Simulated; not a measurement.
Reactions of CH5ClGeOSe, SMILES `C[O][GeH]([Cl])[SeH]`.

Gas-phase electronic energies from the program, PBE0-D4/def2-TZVP geometries. CBS: MP2 limit from def2 TZ/QZ plus the TZ coupled-cluster correction, frozen cores. This one scheme is used for every species. DFT in def2-TZVPP. B3LYP here is the variant with VWN-RPA as its local correlation; programs differ in this. For Br, Ge, Se outer-core shells are correlated without core-valence functions, which leaves a few kJ/mol of doubt a bond. Scalar relativity is left out up to krypton. One conformer a species, not always the lowest.

```json
{"reaction": "`C[O][GeH]([Cl])[SeH]` + CH₃NH₂ → `C[NH][GeH]([Cl])[O]C` + H₂Se", "B3LYP-D4 (kJ/mol)": "47", "CCSD/CBS(def2) (kJ/mol)": "42", "MP2/CBS(def2) (kJ/mol)": "46"}
{"reaction": "`C[O][GeH]([Cl])[SeH]` + PH₃ → `P[SeH]` + `C[O][GeH2][Cl]`", "B3LYP-D4 (kJ/mol)": "62", "CCSD/CBS(def2) (kJ/mol)": "59", "MP2/CBS(def2) (kJ/mol)": "63"}
{"reaction": "`C[O][GeH]([Cl])[SeH]` + H–F → `C[O][GeH]([F])[SeH]` + HCl", "B3LYP-D4 (kJ/mol)": "10", "CCSD/CBS(def2) (kJ/mol)": "13", "MP2/CBS(def2) (kJ/mol)": "21"}
{"reaction": "`C[O][GeH]([Cl])[SeH]` → `C[O][Ge][Cl]` + H₂Se", "B3LYP-D4 (kJ/mol)": "75", "CCSD/CBS(def2) (kJ/mol)": "94", "MP2/CBS(def2) (kJ/mol)": "109"}
{"reaction": "`C[O][GeH]([Cl])[SeH]` + H₂S → `C[O][GeH]([SH])[Cl]` + H₂Se", "B3LYP-D4 (kJ/mol)": "11", "CCSD/CBS(def2) (kJ/mol)": "12", "MP2/CBS(def2) (kJ/mol)": "13"}
{"reaction": "`C[O][GeH]([Cl])[SeH]` + H₂ → H₂Se + `C[O][GeH2][Cl]`", "B3LYP-D4 (kJ/mol)": "59", "CCSD/CBS(def2) (kJ/mol)": "51", "MP2/CBS(def2) (kJ/mol)": "69"}
{"reaction": "`C[O][GeH]([Cl])[SeH]` + `C1OCS1` → `[SeH]C1OCS1` + `C[O][GeH2][Cl]`", "B3LYP-D4 (kJ/mol)": "108", "CCSD/CBS(def2) (kJ/mol)": "109", "MP2/CBS(def2) (kJ/mol)": "107"}
{"reaction": "`C[O][GeH]([Cl])[SeH]` + H₂ → `C[O][GeH2][SeH]` + HCl", "B3LYP-D4 (kJ/mol)": "65", "CCSD/CBS(def2) (kJ/mol)": "57", "MP2/CBS(def2) (kJ/mol)": "71"}
{"reaction": "`C[O][GeH]([Cl])[SeH]` + CH₄ → `[CH3][GeH]([Cl])[SeH]` + CH₃OH", "B3LYP-D4 (kJ/mol)": "53", "CCSD/CBS(def2) (kJ/mol)": "44", "MP2/CBS(def2) (kJ/mol)": "47"}
{"reaction": "`C[O][GeH]([Cl])[SeH]` + `[SiH3]Br` → `[SeH][SiH2]Br` + `C[O][GeH2][Cl]`", "B3LYP-D4 (kJ/mol)": "16", "CCSD/CBS(def2) (kJ/mol)": "10", "MP2/CBS(def2) (kJ/mol)": "12"}
```

(1) Give the CCSD(T)/CBS values in the same order. (Estimate.)

Largest T1 diagnostic: 0.015, for `C[O][Ge][Cl]`.

Answers

(1) The calculation gave: 43, 61, 15, 96, 12, 57, 107, 62, 46, 11 kJ/mol.

Wall times of runs on species here (2 to 14 atoms): PBE0-D4/def2-TZVPP single point (22 runs), 0.05 to 8.5 s each on 2 to 4 threads, plus one NVIDIA H100 GPU for one of the runs; B3LYP-D4/def2-TZVPP single point (22 runs), 0.1 to 14 s each on 2 to 4 threads, plus one NVIDIA H100 GPU for one of the runs; PBE0-D4/def2-TZVP relaxation (22 runs), 0.15 s to 2 min each on 2 to 4 threads, plus one NVIDIA H100 GPU for 5 of the runs; PBE0-D4/def2-TZVP vibrational analysis (16 runs), 0.15 s to 2.9 min each on 2 to 4 threads. They ran on various AMD EPYC, Arm Neoverse and Intel Xeon processors (where recorded). Some hosts and some GPUs were shared, so the times are rough. The program was a development build.
